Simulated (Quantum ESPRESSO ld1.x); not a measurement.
Task: The mean radii <r> (bohr) of the occupied orbitals of an atom or ion are listed with their occupations. Method: Dirac Kohn-Sham, LDA (Slater exchange, VWN5 correlation), spin-unpolarised, spherical densities, point nucleus; computed with ld1.x of Quantum ESPRESSO 7.5.

orbital  occ.      <r>
1s1/2       2  0.01529
2s1/2       2  0.06359
2p1/2       2  0.05197
2p3/2       4  0.06127
3s1/2       2   0.1654
3p1/2       2   0.1560
3p3/2       4   0.1729
3d3/2       4   0.1498
3d5/2       6   0.1549
4s1/2       2   0.3633
4p1/2       2   0.3634
4p3/2       4   0.3986
4d3/2       4   0.4002
4d5/2       6   0.4113
4f5/2       6   0.4150
4f7/2       8   0.4209
5s1/2       2   0.7886
5p1/2       2   0.8339
5p3/2       4   0.9205
5d3/2       4    1.102
5d5/2       6    1.140
6s1/2       2    1.925
6p1/2       2    2.274
6p3/2       2    2.575

Name the element and its charge. Open shells, if any, fill j = l - 1/2 first.

Result: Z = 85, astatine, charge +1: At+ in [Hg] 6p4. The 1s radius gives Z: for a bare nucleus <r> = (2 gamma + 1)/(2Z) with gamma = sqrt(1 - (Z/c)^2), 0.01511 bohr for Z = 85, and screening makes it slightly larger (0.01529 here). The occupations add up to 84, and the charge is Z minus that.

Cost: the run behind this took 1.5 s of wall time on one thread (processor not recorded).
